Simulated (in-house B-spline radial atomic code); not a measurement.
What moves the levels of Ra+ ([Rn] 7s1)? Level of theory: Dirac-Hartree-Fock, average of configuration, Fermi nucleus of rms radius 5.585 fm; calculated with an all-electron radial atomic-structure program (B-spline basis).

Baseline run (computed): total energy -25028.1576 hartree, 1s1/2 at -3846.103 hartree, 7s1/2 at -9.4939 eV with <r> = 4.516 bohr.

Changing the nucleus:

```
                                       nucleus  ΔE (eV)
Fermi nucleus of rms radius 5.5853 fm, A = 209   0.0246
Fermi nucleus of rms radius 5.5917 fm, A = 210    0.549
Fermi nucleus of rms radius 5.5929 fm, A = 211    0.647
Fermi nucleus of rms radius 5.5991 fm, A = 212     1.16
 Fermi nucleus of rms radius 5.602 fm, A = 213     1.39
Fermi nucleus of rms radius 5.6079 fm, A = 214     1.88
Fermi nucleus of rms radius 5.6683 fm, A = 220     6.85
Fermi nucleus of rms radius 5.6795 fm, A = 221     7.77
Fermi nucleus of rms radius 5.6874 fm, A = 222     8.43
Fermi nucleus of rms radius 5.6973 fm, A = 223     9.25
Fermi nucleus of rms radius 5.7046 fm, A = 224     9.85
 Fermi nucleus of rms radius 5.715 fm, A = 225     10.7
Fermi nucleus of rms radius 5.7211 fm, A = 226     11.2
Fermi nucleus of rms radius 5.7283 fm, A = 227     11.8
 Fermi nucleus of rms radius 5.737 fm, A = 228     12.5
Fermi nucleus of rms radius 5.7455 fm, A = 229     13.2
Fermi nucleus of rms radius 5.7551 fm, A = 230       14
Fermi nucleus of rms radius 5.7714 fm, A = 232     15.4
```

A larger nucleus binds the electrons less, roughly as the density at the nucleus times the change of the nuclear <r²>. The reference is A = 208.

Run times: 19 timed runs behind this took 2.9 to 3.5 s of wall time each (median 3.3 s), on one thread (processor not recorded).
